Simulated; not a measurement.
Reaction (ligand exchange at the Si–C bond): `C#CC[SiH3]` + `[OH][Ge][F]` → `[F][Ge][O][SiH3]` + `C#CC`

Program: an electronic-structure code. Geometries: PBE0-D4/def2-TZVP. ΔE: electronic, gas phase. CCSD(T)/CBS is the MP2 limit (def2-TZVPP, def2-QZVPP) plus CCSD(T) − MP2 in def2-TZVPP, frozen cores. This one scheme is used for every species. Functionals use def2-TZVPP. B3LYP here is the variant with VWN-RPA as its local correlation; programs differ in this. For Ge outer-core shells are correlated without core-valence functions, which leaves a few kJ/mol of doubt a bond. Scalar relativity is left out up to krypton. One conformer a species, not always the lowest.

`C#CC[SiH3]`:

```xyz
10

C     1.470    0.504    1.793
C     0.648    0.651    0.930
C    -0.336    0.765   -0.123
Si   -0.611   -0.904   -0.971
H     2.198    0.388    2.561
H    -1.291    1.118    0.278
H    -0.015    1.493   -0.875
H    -1.096   -1.895    0.021
H     0.662   -1.378   -1.568
H    -1.629   -0.743   -2.045
```

`[OH][Ge][F]`:

Cartesian coordinates in Å:
```
O 0.060 0.557 0.911
Ge -0.520 0.672 -0.758
F -0.016 -0.942 -1.274
H 0.477 -0.287 1.121
```

`[F][Ge][O][SiH3]`:

```xyz
7

F     0.463    0.140    2.380
Ge   -1.170    0.617    1.912
O    -1.004    0.350    0.173
Si    0.171   -0.163   -0.871
H    -0.404   -0.145   -2.238
H     1.345    0.746   -0.820
H     0.600   -1.544   -0.535
```

`C#CC`:

```xyz
7

C    -0.002    0.656   -1.569
C    -0.001    0.193   -0.462
C     0.001   -0.366    0.876
H    -0.003    1.066   -2.550
H     0.996   -0.726    1.146
H    -0.298    0.384    1.612
H    -0.694   -1.206    0.947
```

```csv
level,ΔE (eV)
B3LYP,-1.07
r2SCAN0,-1.04
```

(1) What does CCSD(T)/CBS give? (An estimate is asked.)

Largest T1 diagnostic among the species: 0.015.

Answers

(1) The program gave: -1.05 eV. The listed levels differ from it by -0.02, 0.01 eV.

In def2-TZVPP, CCSD(T) changes the Hartree–Fock value by +0.22 eV (the triples alone add +0.03 eV) and MP2 changes it by +0.22 eV. From BLYP to BHLYP (50 % exact exchange), in def2-TZVPP and without D4, ΔE moves by −0.11 eV.

CCSD(T)/CBS has its own doubt, a few kJ/mol and more with outer-core shells, so smaller differences from it don't rank the levels.

Wall times of runs on species here (4 to 10 atoms): PBE0-D4/def2-TZVPP single point (4 runs), 0.65 to 2.4 s each; PBE0-D4/def2-TZVP relaxation (4 runs), 4.9 to 22 s each; MP2/def2-QZVPP single point (3 runs), 3.6 to 16 s each; CCSD(T)/def2-TZVPP single point (4 runs), 5 to 63 s each; PBE0-D4/def2-TZVP vibrational analysis (4 runs), 16 s to 1.9 min each. They ran on 2 to 4 threads of AMD EPYC 9R14 or Arm Neoverse V1 (where recorded). Some hosts were shared, and the program was a development build.
